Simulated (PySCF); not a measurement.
Someone meant to run frozen-core DF-MP2/def2-SVP in PySCF on CH4O, charge +1, doublet, geometry from GFN2-xTB (a state made from the parent by changing its charge; the spin is typed, not shown lowest).

Input for PySCF:
```python
from pyscf import gto, scf, mp

mol = gto.M(
    atom='''
C    -0.082037    0.604932    0.114824
O     0.060677   -0.683665   -0.174940
H    -1.181986    0.862145    0.113912
H     0.624829   -1.229700    0.412463
H     0.439107    0.991989    0.997121
H     0.124851    1.215294   -0.812918
''',
    basis='def2-svp',
    charge=1,
    spin=1,
    verbose=4,
)

mf = scf.UHF(mol)
mf = mf.density_fit(auxbasis='def2-universal-jkfit')
mf.kernel()

pt = mp.MP2(mf)
pt.kernel(2)
print('E(MP2) = %.10f' % pt.e_tot)
```

Output, abridged:

```
PySCF version 2.14.0

[INPUT] verbose = 4
[INPUT] num. atoms = 6
[INPUT] num. electrons = 17
[INPUT] charge = 1
[INPUT] spin (= nelec alpha-beta = 2S) = 1
[INPUT] symmetry False subgroup None
[INPUT] Mole.unit = angstrom
[INPUT] Symbol           X                Y                Z      unit          X                Y                Z       unit  Magmom
[INPUT]  1 C     -0.082037000000   0.604932000000   0.114824000000 AA   -0.155027462081   1.143155803985   0.216985912527 Bohr   0.0
[INPUT]  2 O      0.060677000000  -0.683665000000  -0.174940000000 AA    0.114662912060  -1.291939610951  -0.330588688231 Bohr   0.0
[INPUT]  3 H     -1.181986000000   0.862145000000   0.113912000000 AA   -2.233629823070   1.629217929663   0.215262482301 Bohr   0.0
[INPUT]  4 H      0.624829000000  -1.229700000000   0.412463000000 AA    1.180755684686  -2.323796215378   0.779442106516 Bohr   0.0
[INPUT]  5 H      0.439107000000   0.991989000000   0.997121000000 AA    0.829791969379   1.874587528581   1.884285603052 Bohr   0.0
[INPUT]  6 H      0.124851000000   1.215294000000  -0.812918000000 AA    0.235934196378   2.296572820827  -1.536192381729 Bohr   0.0

nuclear repulsion = 41.3191731298396
number of shells = 24
number of NR pGTOs = 76
number of NR cGTOs = 48
basis = def2-svp
ecp = {}

******** <class 'pyscf.df.df_jk.DFUHF'> ********
method = DFUHF
initial guess = minao
damping factor = 0
level_shift factor = 0
DIIS = <class 'pyscf.scf.diis.CDIIS'>
diis_start_cycle = 1
diis_space = 8
diis_damp = 0
SCF conv_tol = 1e-09
SCF conv_tol_grad = None
SCF max_cycles = 50
direct_scf = False
number electrons alpha = 9  beta = 8
Set gradient conv threshold to 3.16228e-05
******** <class 'pyscf.df.df.DF'> ********
auxbasis = def2-universal-jkfit
init E= -115.054732816861

cycle= 1 E= -114.491421165909  delta_E= 0.563  |g|= 0.36  |ddm|= 1.48
cycle= 2 E= -114.564684261128  delta_E= -0.0733  |g|= 0.18  |ddm|= 0.406
cycle= 3 E= -114.579004882662  delta_E= -0.0143  |g|= 0.0524  |ddm|= 0.15
cycle= 4 E= -114.584042561199  delta_E= -0.00504  |g|= 0.0452  |ddm|= 0.0776
cycle= 5 E= -114.586917987575  delta_E= -0.00288  |g|= 0.0323  |ddm|= 0.0475
cycle= 6 E= -114.591620199482  delta_E= -0.0047  |g|= 0.0161  |ddm|= 0.108
cycle= 7 E= -114.592860681231  delta_E= -0.00124  |g|= 0.00459  |ddm|= 0.0697
cycle= 8 E= -114.592917681282  delta_E= -5.7e-05  |g|= 0.0029  |ddm|= 0.0119
cycle= 9 E= -114.592932302368  delta_E= -1.46e-05  |g|= 0.00175  |ddm|= 0.012
cycle= 10 E= -114.592934362702  delta_E= -2.06e-06  |g|= 0.00119  |ddm|= 0.0066
cycle= 11 E= -114.592936575284  delta_E= -2.21e-06  |g|= 0.000165  |ddm|= 0.00364
cycle= 12 E= -114.592936616186  delta_E= -4.09e-08  |g|= 3.85e-05  |ddm|= 0.000402
cycle= 13 E= -114.59293661891  delta_E= -2.72e-09  |g|= 1.34e-05  |ddm|= 9.83e-05
cycle= 14 E= -114.592936619213  delta_E= -3.03e-10  |g|= 4.37e-06  |ddm|= 3.37e-05
Extra cycle  E= -114.592936619229  delta_E= -1.63e-11  |g|= 2.28e-06  |ddm|= 5.12e-06
converged SCF energy = -114.592936619229  <S^2> = 0.76711829  2S+1 = 2.0170457

******** <class 'pyscf.mp.dfump2.DFUMP2'> ********
nocc = (np.int64(9), np.int64(8)), nmo = (48, 48)
E(DFUMP2) = -114.900343375234  E_corr = -0.307406756004759
E(SCS-DFUMP2) = -114.898839720485  E_corr = -0.305903101255969
E_corr(same-spin) = -0.0726750068650871
E_corr(oppo-spin) = -0.234731749139672
E(MP2) = -114.9003433752
```

Problem. Diagnose this run.

Solution. The core count was passed to kernel() in place of the constructor, so nothing was frozen and all electrons were correlated (nocc = 9, 8 and nmo = 48 in the MP2 block). The run ends without an error, but with the wrong result: -114.90034 Eh against -114.89479 Eh for the correct input (-3.49 kcal/mol). Signs: MP2 correlation energy -0.3074 Eh in place of -0.3019 Eh. Mend: mp.MP2(mf, frozen=2).
```diff
-pt = mp.MP2(mf)
-pt.kernel(2)
+pt = mp.MP2(mf, frozen=2)
+pt.kernel()
 print('E(MP2) = %.10f' % pt.e_tot)
```
